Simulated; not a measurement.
Mulliken charges of `O=C1OC1[SiH3]` from r2SCAN/def2-TZVPP (PBE0-D4/def2-TZVP geometry).

```json
{"atom": "O1", "x (Å)": "1.859", "y (Å)": "-1.946", "z (Å)": "-0.313", "charge (e)": "-0.268"}
{"atom": "C2", "x (Å)": "1.286", "y (Å)": "-0.935", "z (Å)": "-0.523", "charge (e)": "0.347"}
{"atom": "O3", "x (Å)": "0.818", "y (Å)": "-0.252", "z (Å)": "-1.551", "charge (e)": "-0.244"}
{"atom": "C4", "x (Å)": "0.645", "y (Å)": "0.300", "z (Å)": "-0.129", "charge (e)": "-0.085"}
{"atom": "Si5", "x (Å)": "-1.130", "y (Å)": "0.389", "z (Å)": "0.492", "charge (e)": "0.317"}
{"atom": "H6", "x (Å)": "1.305", "y (Å)": "1.149", "z (Å)": "0.045", "charge (e)": "0.082"}
{"atom": "H7", "x (Å)": "-1.830", "y (Å)": "1.497", "z (Å)": "-0.202", "charge (e)": "-0.051"}
{"atom": "H8", "x (Å)": "-1.791", "y (Å)": "-0.906", "z (Å)": "0.214", "charge (e)": "-0.044"}
{"atom": "H9", "x (Å)": "-1.074", "y (Å)": "0.658", "z (Å)": "1.950", "charge (e)": "-0.054"}
```

Task: By hand: the dipole of these point charges (1 e Å = 4.8032 D).

Result: Σ q r = (-0.327, 0.379, 0.347) e Å, of length 0.609 e Å = 2.93 D.

Task: How does the dipole of the full density compare? (Estimate.)

Result: Computed: (-0.299, 0.540, 0.248) e Å, 3.20 D; the point charges give 0.92 times that, at 16° from its direction.

Point charges leave out the atoms' own dipoles, such as those of lone pairs, and Mulliken's split depends on the basis, so the close match here is no proof of good charges.

Wall times of runs on this molecule (9 atoms): PBE0-D4/def2-TZVPP single point, 4.1 s; PBE0-D4/def2-TZVP relaxation, 41 s; PBE0-D4/def2-TZVP vibrational analysis, 3 min. They ran on 2 threads of Arm Neoverse V1. The hosts were shared with other jobs. The program was a development build.
